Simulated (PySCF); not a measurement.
## Dipole response of Po (polonium, neutral)

[Xe] 4f14 5d10 6s2 6p4, high-spin 3P determinant. All numbers are calculated (PySCF 2.14, scalar relativity through the core potential, in aug-cc-pVQZ-PP with ECP60MDF). Coupled (time-dependent) response in atomic units; α is the mean over directions.

| method | mean α (bohr³) | α xx, yy, zz | C₆ (like pair) | S(−4) |
| --- | --- | --- | --- | --- |
| UHF | 44.78 | 41.47, 51.38, 41.47 | 545.9 | 473.7 |
| PBE | 49.21 | 45.23, 57.15, 45.23 | 606.5 | 638.2 |
| PBE0 | 46.84 | 43.21, 54.10, 43.21 | 573.6 | 547.2 |

S(−4) is the Cauchy moment in α(ω) = α(0) + S(−4) ω² + …

Reference α: 44 ± 4 bohr³ (recommended; Schwerdtfeger and Nagle, table of static dipole polarizabilities (2023 update)). Published C₆: 424.0 (Gould and Bucko (2016)).

Spin-orbit coupling is absent.

α(iu) at PBE:

```tsv
u (hartree)	α(iu) (bohr³)
0	49.21
0.0500	47.68
0.100	43.83
0.200	34.16
0.300	26.01
0.500	15.95
0.750	9.878
1.00	6.840
1.50	4.005
2.00	2.708
3.00	1.510
5.00	0.6644
```

A single London oscillator, α(iu) = α/(1 + u²/ω²), gives C₆ = (3/4) ω α². Matching the computed C₆ needs ω = 4 × 606.5 / (3 × 49.21²) = 0.334 hartree.

The components differ because the open shell of this determinant is not spherical; for a pure term their mean is the scalar polarisability.

Energies and moments cover only the electrons outside the core potential. Spin-orbit coupling is strong in this species (close to jj coupling), so the high-spin LS determinant is a model state, not a physical level.
